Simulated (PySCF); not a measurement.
**Dipole polarisabilities along the alkaline earths, charge +2**

Calculated with PySCF 2.14 for the ground configurations, without spin-orbit coupling: coupled response for Hartree-Fock and DFT. Mean α in bohr³, C₆ of like pairs in atomic units.

```json
{"species": "Be²⁺ 1s2 (aug-cc-pVTZ-DK, spin-free X2C)", "α UHF": "0.03877", "α PBE": "0.04309", "α PBE0": "0.04184", "C₆ UHF": "0.005440", "C₆ PBE": "0.006355", "C₆ PBE0": "0.006085"}
{"species": "Mg²⁺ [Ne] (aug-cc-pVTZ-DK, spin-free X2C)", "α UHF": "0.2507", "α PBE": "0.2931", "α PBE0": "0.2789", "C₆ UHF": "0.1267", "C₆ PBE": "0.1602", "C₆ PBE0": "0.1486"}
{"species": "Ca²⁺ [Ar] (aug-cc-pVTZ-X2C, spin-free X2C)", "α UHF": "3.100", "α PBE": "3.161", "α PBE0": "3.128", "C₆ UHF": "9.433", "C₆ PBE": "9.662", "C₆ PBE0": "9.530"}
{"species": "Sr²⁺ [Kr] (aug-cc-pVTZ-X2C, spin-free X2C)", "α UHF": "5.704", "α PBE": "5.818", "α PBE0": "5.752", "C₆ UHF": "26.76", "C₆ PBE": "27.29", "C₆ PBE0": "26.91"}
{"species": "Ba²⁺ [Xe] (aug-cc-pVTZ-X2C, spin-free X2C)", "α UHF": "10.42", "α PBE": "10.57", "α PBE0": "10.46", "C₆ UHF": "73.93", "C₆ PBE": "74.64", "C₆ PBE0": "73.77"}
{"species": "Ra²⁺ [Rn] (aug-cc-pVTZ-X2C, spin-free X2C)", "α UHF": "13.25", "α PBE": "13.61", "α PBE0": "13.41", "C₆ UHF": "113.2", "C₆ PBE": "116.9", "C₆ PBE0": "114.9"}
```
